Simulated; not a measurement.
Basis-set series for C2H5PSi (`C#C[SiH2]P`). Charge 0, multiplicity 1. The geometry is a stationary point of PBE0-D4/def2-TZVP. It is one conformer, not always the lowest.

```xyz
9

C    -2.483    0.519    0.157
C    -1.354    0.137    0.338
Si    0.368   -0.419    0.565
P     1.399   -0.300   -1.435
H    -3.483    0.854    0.001
H     0.369   -1.836    1.008
H     1.001    0.420    1.614
H     1.498    1.116   -1.388
H     2.686   -0.492   -0.860
```

```json
{"functional": "PBE0-D4", "basis": "def2-SVP", "functions": "89", "energy (Eh)": "-709.39536", "HOMO (eV)": "-7.57", "LUMO (eV)": "-0.17"}
{"functional": "PBE0-D4", "basis": "def2-QZVPP", "functions": "404", "energy (Eh)": "-709.72916", "HOMO (eV)": "-7.63", "LUMO (eV)": "-0.47"}
{"functional": "ωB97M-V", "basis": "def2-SVP", "functions": "89", "energy (Eh)": "-709.65456", "HOMO (eV)": "-9.62", "LUMO (eV)": "1.90"}
{"functional": "ωB97M-V", "basis": "def2-QZVPP", "functions": "404", "energy (Eh)": "-709.99195", "HOMO (eV)": "-9.71", "LUMO (eV)": "1.25"}
```

Q: Give the rows for def2-TZVPP. (An estimate is asked.)

A: the program gave:
| functional | basis | functions | energy (Eh) | HOMO (eV) | LUMO (eV) |
| --- | --- | --- | --- | --- | --- |
| PBE0-D4 | def2-TZVPP | 216 | -709.70442 | -7.62 | -0.39 |
| ωB97M-V | def2-TZVPP | 216 | -709.96894 | -9.70 | 1.51 |

Positive LUMOs are unbound and depend on the basis.

Wall times of runs on this molecule (9 atoms): PBE0-D4/def2-SVP single point, 1.5 s; wB97M-V/def2-SVP single point, 7 s; PBE0-D4/def2-QZVPP single point, 12 s; wB97M-V/def2-TZVPP single point, 15 s; wB97M-V/def2-QZVPP single point, 26 s; PBE0-D4/def2-TZVP vibrational analysis, 2.7 min. They ran on 2 threads of Arm Neoverse V1. The hosts were shared, so the times are rough. The program was a development build.
